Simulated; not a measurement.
A set of 12 reactions (substitution), with CCSD(T)/CBS values in kJ/mol:

```json
{"reaction": "`C/C=C(\\C)Cl` + HCl → `C/C(Cl)=C\\Cl` + CH₄", "ΔE": "20.9"}
{"reaction": "`C[SiH2][CH2][SbH2]` + `[CH3][Al]([SH])[Cl]` → `C[S][Al]([CH3])[Cl]` + `[SiH3][CH2][SbH2]`", "ΔE": "59.8"}
{"reaction": "`[SiH3][CH2][InH][SiH3]` + H–F → `F[CH2][InH][SiH3]` + SiH₄", "ΔE": "133.0"}
{"reaction": "`CSC[SiH3]` + NH₃ → `CSCN` + SiH₄", "ΔE": "62.0"}
{"reaction": "`CCCC(O)CC` + `[OH][GeH]([F])[F]` → `CC[O][GeH]([F])[F]` + `CCCCO`", "ΔE": "65.2"}
{"reaction": "`CO[SiH2]CO` + HCl → `CO[SiH2]CCl` + H₂O", "ΔE": "-47.4"}
{"reaction": "`CC(F)(F)OCF` + `OC(O)F` → `OC(F)OCF` + `CC(O)(F)F`", "ΔE": "-9.5"}
{"reaction": "`FC([SiH3])(Cl)Cl` + HBr → `FC([SiH3])(Cl)Br` + HCl", "ΔE": "-5.5"}
{"reaction": "`BrCCCCBr` + HCl → `ClCBr` + `CCCBr`", "ΔE": "48.8"}
{"reaction": "`C=C(C)C(C)(C)C` + `CCN[SiH3]` → `CCN([SiH3])C(C)(C)C` + `C=CC`", "ΔE": "35.1"}
{"reaction": "`C=N[CH]([AlH2])[SiH3]` + NH₃ → `N[CH]([AlH2])[SiH3]` + `C=N`", "ΔE": "41.4"}
{"reaction": "`CCCCCC1CCCC1` + `CCCCCS` → `CCCCCSCCCCC` + `C1CCCC1`", "ΔE": "5.9"}
```

Calculated with an electronic-structure code (gas phase, PBE0-D4/def2-TZVP geometries, no zero-point term in ΔE). CBS: MP2 limit from def2 TZ/QZ plus the TZ coupled-cluster correction, frozen cores. This one scheme is used for every species. Double bonds are as drawn, so ΔE can hold a change between cis and trans. DFT in def2-TZVPP. B3LYP here is the variant with VWN-RPA as its local correlation; programs differ in this. def2 core potentials past Kr. For Br, Ge, In, Sb outer-core shells are correlated without core-valence functions, which leaves a few kJ/mol of doubt a bond. Scalar relativity is left out up to krypton. Each species was taken in one conformer, which may not be the lowest.

Task: Give the mean, mean absolute and largest difference (level minus CCSD(T)/CBS, kJ/mol) for: r2SCAN-D4, B3LYP-D4, ωB97X-V, ωB97M-V, B2PLYP, r2SCAN, PBE0, B3LYP, HF/def2-TZVPP, MP2/def2-TZVPP, CCSD/def2-TZVPP, HF/def2-QZVPP, MP2/def2-QZVPP, SCS-MP2/def2-QZVPP. (Estimate.)

Result: Computed: 
```csv
level,mean,mean absolute,largest
r2SCAN-D4,-2.6,5.5,-18.2
B3LYP-D4,-4.8,6.7,-24.9
ωB97X-V,-3.4,5.7,-23.6
ωB97M-V,-2.0,4.1,-17.3
B2PLYP,-3.4,5.7,-21.0
r2SCAN,-2.9,5.8,-20.2
PBE0,-3.0,5.8,-18.9
B3LYP,-6.1,9.6,-36.4
HF/def2-TZVPP,-4.8,10.4,-35.4
MP2/def2-TZVPP,1.9,2.7,9.1
CCSD/def2-TZVPP,-0.2,3.4,-10.2
HF/def2-QZVPP,-4.8,10.4,-34.9
MP2/def2-QZVPP,2.0,3.7,13.4
SCS-MP2/def2-QZVPP,-0.7,1.5,-3.5
```

The largest T1 diagnostic in the set is 0.013, for `F[CH2][InH][SiH3]` (customary mark 0.02).

CCSD(T)/CBS is a level of theory with its own doubt, and the functionals carry their triple-zeta basis error, so these figures describe this set and don't rank the functionals.

Wall-clock times of runs on species here (2 to 33 atoms): PBE0-D4/def2-TZVPP single point (43 runs), 0.15 to 17 s each on 2 to 11 threads, plus one NVIDIA H100 GPU for 8 of the runs; CCSD(T)/def2-QZVPP single point (8 runs), 0.75 to 21 s each on 2 threads; MP2/def2-QZVPP single point (35 runs), 4.7 to 58 s each on 2 to 11 threads, plus one NVIDIA H100 GPU for 8 of the runs; PBE0-D4/def2-TZVP vibrational analysis (33 runs), 0.8 s to 5 min each on 2 to 4 threads, plus one NVIDIA H100 GPU for 2 of the runs. They ran on various AMD EPYC, Arm Neoverse and Intel Xeon processors (where recorded). Some hosts and some GPUs were shared, so the times are rough. The program was a development build.
